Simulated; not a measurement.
Species: Bh I. Configuration: [Rn] 5f14 6d5 7s1.5 7d0.5 (fractional occupations, a model configuration). Calculated with a radial shooting solver on a logarithmic mesh with Libxc functionals: scalar-relativistic Kohn-Sham, LDA (Slater exchange, Perdew-Wang correlation), spin-polarised, spherical densities, finite nucleus; open shells are filled with parallel spins first (spin-orbit coupling, left out, can overturn this in heavy ions); Fermi nuclear charge, rms radius 5.97 fm (estimated from 0.836 A^(1/3) + 0.57 fm).

Local quantities along the radius. ELF = 1/(1 + alpha^2) is the electron localisation function; alpha = (tau - tau_W)/tau_unif compares the Pauli kinetic energy density with that of the uniform gas (summed over spins); 4 pi r^2 rho is in e/bohr. tau is taken from the large components.

| r (bohr) | ELF | alpha | 4 pi r^2 rho |
|---|---|---|---|
| 0.0009797 | 1.000 | 0.01835 | 50.24 |
| 0.001178 | 1.000 | 0.02118 | 60.76 |
| 0.001416 | 0.999 | 0.02484 | 72.78 |
| 0.001702 | 0.999 | 0.02970 | 86.19 |
| 0.002045 | 0.999 | 0.03633 | 100.7 |
| 0.002458 | 0.998 | 0.04560 | 115.8 |
| 0.002955 | 0.997 | 0.05901 | 130.8 |
| 0.003552 | 0.994 | 0.07905 | 144.4 |
| 0.00427 | 0.988 | 0.1102 | 155.5 |
| 0.005132 | 0.975 | 0.1603 | 162.5 |
| 0.006169 | 0.944 | 0.2435 | 164.5 |
| 0.007415 | 0.871 | 0.3840 | 161.2 |
| 0.008913 | 0.726 | 0.6144 | 153.8 |
| 0.01071 | 0.527 | 0.9476 | 145.2 |
| 0.01288 | 0.375 | 1.290 | 140.0 |
| 0.01548 | 0.336 | 1.405 | 143.2 |
| 0.01861 | 0.414 | 1.190 | 157.9 |
| 0.02237 | 0.571 | 0.8676 | 181.9 |
| 0.02688 | 0.705 | 0.6467 | 206.8 |
| 0.03232 | 0.752 | 0.5737 | 220.4 |
| 0.03884 | 0.696 | 0.6616 | 214.3 |
| 0.04669 | 0.523 | 0.9544 | 193.3 |
| 0.05612 | 0.364 | 1.323 | 176.0 |
| 0.06746 | 0.389 | 1.252 | 180.8 |
| 0.08109 | 0.571 | 0.8659 | 204.6 |
| 0.09747 | 0.693 | 0.6656 | 218.5 |
| 0.1172 | 0.635 | 0.7587 | 198.6 |
| 0.1408 | 0.412 | 1.194 | 160.7 |
| 0.1706 | 0.350 | 1.362 | 145.9 |
| 0.2051 | 0.564 | 0.8787 | 161.6 |
| 0.2465 | 0.705 | 0.6475 | 164.1 |
| 0.2963 | 0.627 | 0.7717 | 127.9 |
| 0.3562 | 0.361 | 1.330 | 82.94 |
| 0.4282 | 0.327 | 1.435 | 64.68 |
| 0.5147 | 0.574 | 0.8622 | 65.76 |
| 0.6186 | 0.641 | 0.7485 | 61.24 |
| 0.7436 | 0.550 | 0.9053 | 47.02 |
| 0.8939 | 0.465 | 1.073 | 32.81 |
| 1.074 | 0.475 | 1.051 | 22.77 |
| 1.291 | 0.516 | 0.9680 | 15.46 |
| 1.552 | 0.506 | 0.9882 | 9.861 |
| 1.866 | 0.465 | 1.072 | 6.044 |
| 2.243 | 0.449 | 1.109 | 3.715 |
| 2.696 | 0.452 | 1.101 | 2.240 |
| 3.241 | 0.415 | 1.188 | 1.219 |
| 3.895 | 0.283 | 1.593 | 0.5514 |
| 4.682 | 0.099 | 3.021 | 0.1967 |
| 5.628 | 0.008 | 11.26 | 0.05718 |
| 6.765 | 0.001 | 34.84 | 0.02104 |
| 8.132 | 0.004 | 16.56 | 0.01998 |
| 9.775 | 0.013 | 8.621 | 0.02832 |
| 11.75 | 0.026 | 6.168 | 0.03737 |
| 14.12 | 0.036 | 5.170 | 0.04042 |
| 16.98 | 0.035 | 5.256 | 0.03281 |
| 20.41 | 0.021 | 6.871 | 0.01826 |
| 24.53 | 0.007 | 12.19 | 0.006433 |
| 29.48 | 0.001 | 30.43 | 0.001356 |
| 35.44 | 0.000 | 109.1 | 0.0001661 |

On this mesh the ELF has minima near r = 0.015, 0.056, 0.17, 0.43, 0.89 bohr, which separate the shells, and maxima near 0.032 (0.75), 0.097 (0.69), 0.25 (0.70), 0.62 (0.64), 1.3 (0.52), 2.7 (0.45).

The calculation behind this took 0.55 s (wall time) on one thread of Arm Neoverse N1. The host was shared, so the time is rough.
